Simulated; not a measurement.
Results of a calculation; reference values are marked as such.
The cadmium ion Cd3+, configuration [Kr] 4d9. Level of theory: Dirac Kohn-Sham, PBE, spin-unpolarised, spherical densities, finite nucleus; open shells fill j = l - 1/2 first; Fermi nuclear charge, rms radius 4.6087 fm (a radial shooting solver on a logarithmic mesh with Libxc functionals).

X-ray form factor f0, the Fourier transform of the density (f0(0) = 45):

sin(theta)/lambda (1/angstrom),f0 (electrons)
0.05,44.529
0.1,43.186
0.15,41.154
0.2,38.679
0.25,36.009
0.3,33.349
0.4,28.571
0.5,24.839
0.6,22.081
0.8,18.389
1,15.677
1.25,12.664
1.5,10.102
2,6.882

The calculation behind this took 0.11 s on one thread (processor not recorded).
